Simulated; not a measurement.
**Two structures, one formula**

Two relaxed structures of C2H5BSi, closed shell (PBE0-D4/def2-TZVP; forces vanish, vibrations not checked).

A:

```csv
atom,x (Å),y (Å),z (Å)
Si1,-0.6817,1.3477,-0.9461
C2,0.0163,0.0626,-0.1006
B3,1.0797,-0.9582,-0.0284
C4,0.0305,-0.8684,1.0917
H5,-0.1133,1.8175,-2.2272
H6,-1.8806,2.1094,-0.5215
H7,2.0388,-1.4634,-0.5034
H8,-0.7715,-1.6039,1.1709
H9,0.2819,-0.4433,2.0646
```

B:

| atom | x (Å) | y (Å) | z (Å) |
| --- | --- | --- | --- |
| Si1 | 0.1944 | 0.1554 | -0.6518 |
| C2 | -0.8179 | 1.4555 | -1.0467 |
| B3 | 1.2109 | -1.2483 | 0.0763 |
| C4 | 0.1509 | -0.9922 | 1.0720 |
| H5 | -0.9750 | 1.7274 | -2.0838 |
| H6 | -1.3401 | 2.0434 | -0.3021 |
| H7 | 2.3534 | -1.5457 | 0.1704 |
| H8 | -0.9229 | -0.9109 | 0.8602 |
| H9 | 0.3272 | -1.0345 | 2.1469 |

Basis: def2-TZVPP; cores frozen in the correlated methods. B3LYP uses VWN-RPA correlation.

Q: Which structure is lower at CCSD(T), and by how much? (An estimate is asked for; the value comes from the calculation.)

A: The calculation gives: A, by 14.2 kJ/mol (electronic energy, against the other). By their contacts, A is C₂H₅BSi ([SiH2][C]1[BH][CH2]1) and B is C₂H₅BSi ([CH2][Si]1[BH][CH2]1).

All methods give the same order:

```
   method  E(B) − E(A) (kJ/mol)
   PBE-D4                   9.8
r2SCAN-D4                  17.8
  PBE0-D4                  19.1
 B3LYP-D4                  26.1
  wB97M-V                  18.2
       HF                  57.7
      MP2                  21.8
     CCSD                  21.9
  CCSD(T)                  14.2
```

The T1 diagnostic stays at or below 0.016. The restricted Hartree–Fock reference is unstable towards an unrestricted one at one or more of these structures.

Labels in which every atom is bracketed show which atoms are joined, not bond orders.

For scale, one of the runs: CCSD(T)/def2-TZVPP, 205 basis functions, launched by `dft run in.yaml --threads 2 --pin off --events-out ev --progress --plain --max-ram 4352MiB`. The run took 68 s on 2 CPU threads of an Arm Neoverse V1 (shared host), with 2.6 GiB of host memory at its peak.
